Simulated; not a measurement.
Values are calculated unless marked as measured or tabulated.
Question: Successive ionisation energies (eV) of one element, from differences of total energies of ions in their ground configurations, starting at charge 0: 4.030, 20.684, 30.120, 40.105, 50.555, 68.328, 80.598, 109.33, 123.42, 179.80, 201.56, 223.87, 246.68, 269.99, 293.76, 324.90, 350.04, 375.59, 401.55, 513.38, 541.91, 570.73. Code: a radial shooting solver on a logarithmic mesh with Libxc functionals. Model: Dirac Kohn-Sham, PBE, spin-unpolarised, spherical densities, finite nucleus; open shells fill j = l - 1/2 first; Fermi nuclear charge, rms radius 5.6951 fm. Which element is it?

Answer: Francium (Z = 87). The first species listed is Fr in [Rn] 7s1, the last Fr21+ in [Kr] 4d10 4f14 5s2 5p4.

Time and hardware: 23 timed runs behind this needed 0.14 to 0.2 s of wall time each (median 0.17 s), on one thread (processor not recorded).
